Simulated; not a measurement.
Reactions of C₂H₅BSeSi (`C#CB[SiH2][SeH]`).

Calculated with an electronic-structure code (gas phase, PBE0-D4/def2-TZVP geometries, no zero-point term in ΔE). CCSD(T)/CBS is the MP2 limit (def2-TZVPP, def2-QZVPP) plus CCSD(T) − MP2 in def2-TZVPP, frozen cores. This one scheme is used for every species, atoms too. DFT in def2-TZVPP. Open shells (•) are unrestricted, without spin–orbit coupling. Spin–orbit coupling would lower the free atoms: a little for B, C, Si; clearly for Se. Elements past krypton have def2 core potentials. Bonds to Se, Te, Zn are less sure, by a few kJ/mol each and by 10 to 20 or more in all where they break to atoms, as the def2 sets lack core-valence functions. Scalar relativity is left out up to krypton. Each species was taken in one conformer, which may not be the lowest. Close contacts that the SMILES don't draw, and that count in the energies: Se···B 2.28 Å in `C#CB[SiH2][SeH]`.

| reaction | B2PLYP (kcal/mol) | r2SCAN-D4 (kcal/mol) | ωB97X-V (kcal/mol) | CCSD(T)/CBS(def2) (kcal/mol) |
| --- | --- | --- | --- | --- |
| `C#CB[SiH2][SeH]` + `N[SiH3]` → `[SiH3]N[SiH2][SeH]` + `BC#C` | -18.6 | -14.6 | -18.4 | -17.7 |
| `C#CB[SiH2][SeH]` + PH₃ → `C#CBP` + `[SiH3][SeH]` | -10.2 | -7.7 | -9.5 | -8.5 |
| `C#CB[SiH2][SeH]` + H₂ → `BC#C` + `[SiH3][SeH]` | -8.8 | -2.9 | -7.9 | -5.8 |
| `C#CB[SiH2][SeH]` → B• + 2 C• + 5 H• + Se• + Si• | 851.7 | 868.6 | 861.0 | 859.6 |
| `C#CB[SiH2][SeH]` + `C=NC(=N)O` → `N=C(O)[SiH2][SeH]` + `C#CBN=C` | -28.2 | -24.0 | -25.6 | -25.6 |
| `C#CB[SiH2][SeH]` + `CC(N)=S` → `NC(=S)[SeH]` + `C#CB[SiH2]C` | 16.4 | 18.4 | 17.5 | 18.7 |
| `C#CB[SiH2][SeH]` + H₂Te → `[SeH][SiH2][TeH]` + `BC#C` | -17.2 | -13.7 | -16.6 | -16.9 |
| `C#CB[SiH2][SeH]` + `OCF` → `FCO[SiH2][SeH]` + `BC#C` | -25.9 | -21.3 | -25.2 | -24.0 |
| `C#CB[SiH2][SeH]` + CH₄ → `C#CB[SiH2]C` + H₂Se | 16.9 | 19.8 | 16.1 | 18.5 |
| `C#CB[SiH2][SeH]` + `C[O][ZnH]` → `C#C[BH][ZnH]` + `CO[SiH2][SeH]` | -11.4 | -7.9 | -11.3 | -9.8 |

Largest T1 diagnostic: 0.017, for `C#CBP`.

Wall-clock times of runs on species here (2 to 12 atoms): PBE0-D4/def2-TZVPP single point (23 runs), 0.05 to 4.7 s each; r2SCAN-D4/def2-TZVPP single point (23 runs), 0.2 to 7.5 s each; wB97X-V/def2-TZVPP single point (23 runs), 0.15 to 12 s each; MP2/def2-QZVPP single point (15 runs), 4.3 s to 19 min each; CCSD(T)/def2-TZVPP single point (21 runs), 0.1 s to 4.8 min each; PBE0-D4/def2-TZVP vibrational analysis (18 runs), 0.15 s to 3.9 min each. They ran on 2 to 4 threads of various AMD EPYC, Arm Neoverse and Intel Xeon processors (where recorded). Some hosts were shared with other jobs. The program was a development build.
